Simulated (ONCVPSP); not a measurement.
## Transferability test, ONCV potential for Po

| Property | Result |
| --- | --- |
| Element | Po (Z = 84) |
| Generator | ONCVPSP 4.0.1 |
| Type | optimised norm-conserving Vanderbilt (ONCV) |
| Functional | PBEsol |
| Relativity | fully relativistic |
| Frozen core | [Kr] 4d10 4f14 |
| Valence charge | 24 |
| Reference configuration | 5s2 5p6 5d10 6s2 6p4 |
| Partial waves | 5s+6s: rc 1.55 bohr, ncon 4, nbas 7, qcut 6.8 1/bohr, 3 projectors, debl 1.1 Ha; 5p+6p: rc 1.55 bohr, ncon 4, nbas 7, qcut 8.8 1/bohr, 2 projectors; 5d: rc 1.75 bohr, ncon 3, nbas 8, qcut 7 1/bohr, 2 projectors, debl 3.1 Ha; f scattering state at 0.07 Ha: rc 1.35 bohr, ncon 3, nbas 7, qcut 8 1/bohr, 3 projectors, debl 1.8 Ha |
| Local potential | polynomial inside 1.20 bohr (lpopt 5, dvloc0 3 Ha) |
| Core correction | none |

Open shells are filled in proportion to 2j + 1.

Energies are relative to the spin-unpolarised reference configuration 5s2 5p6 5d10 6s2 6p4; without spin polarisation the order of configurations can differ from experiment.

Give the all-electron excitation energy and the error of the potential for: 5s2 5p6 5d10 6s2 6p3; 5s2 5p6 5d10 6s2 6p2; 5s2 5p6 5d10 6s2 6p1; 5s1 5p6 5d10 6s2 6p4.

```json
{"valence configuration": "5s2 5p6 5d10 6s2 6p3", "charge": "+1", "ΔE all-electron (eV)": "9.426", "error AE − PS (meV)": "+0.3"}
{"valence configuration": "5s2 5p6 5d10 6s2 6p2", "charge": "+2", "ΔE all-electron (eV)": "26.679", "error AE − PS (meV)": "+0.5"}
{"valence configuration": "5s2 5p6 5d10 6s2 6p1", "charge": "+3", "ΔE all-electron (eV)": "52.486", "error AE − PS (meV)": "-0.3"}
{"valence configuration": "5s1 5p6 5d10 6s2 6p4", "charge": "+1", "ΔE all-electron (eV)": "179.723", "error AE − PS (meV)": "-871"}
```

Levels in the configuration 5s1 5p6 5d10 6s2 6p4:

```csv
level,all-electron (eV),pseudo (eV)
5s j=1/2,-188.544,-190.302
5p j=3/2,-114.957,-115.634
5p j=1/2,-142.882,-143.831
5d j=5/2,-46.213,-46.077
5d j=3/2,-49.917,-49.757
6s j=1/2,-27.343,-27.442
6p j=3/2,-13.528,-13.549
6p j=1/2,-16.772,-16.805
```

Note: ghosts flagged at negative energy: s at -3343.6 eV, f7/2 at -356.4 eV, f5/2 at -317.6 eV; GHOST(+) flags only above 600 eV. A true bound ghost makes a file unfit for plane-wave use.

The ONCVPSP run behind this took 9.9 s on one thread (processor not recorded).
